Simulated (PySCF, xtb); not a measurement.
DMAc (C₄H₉NO), SMILES C(=O)(N(C)C)C.

The structure is a stationary point at B3LYP-D3(BJ)/def2-SVP.

Method: IEF-PCM-B3LYP/def2-SVP (PySCF).

The values are the electrostatic part of the solvation free energy, E(continuum) − E(gas) at the gas-phase geometry, in a cavity of scaled van der Waals radii (PySCF's table); cavitation and dispersion terms are not included. In vacuum the orbital gap is 7.26 eV. The dipole moment in vacuum is 3.63 D.

```json
[
 {"solvent": "water", "ε": "78.36", "ΔG(elec) (kcal/mol)": "-6.2", "dipole (D)": "4.87", "gap (eV)": "7.20"},
 {"solvent": "acetonitrile", "ε": "35.69", "ΔG(elec) (kcal/mol)": "-6.0", "dipole (D)": "4.83", "gap (eV)": "7.21"},
 {"solvent": "n-hexane", "ε": "1.88", "ΔG(elec) (kcal/mol)": "-2.2", "dipole (D)": "4.04", "gap (eV)": "7.24"}
]
```

For comparison, GFN2-xTB/ALPB(water) (xtb, at the GFN2-xTB geometry, all terms of that model) gives -6.2 kcal/mol.
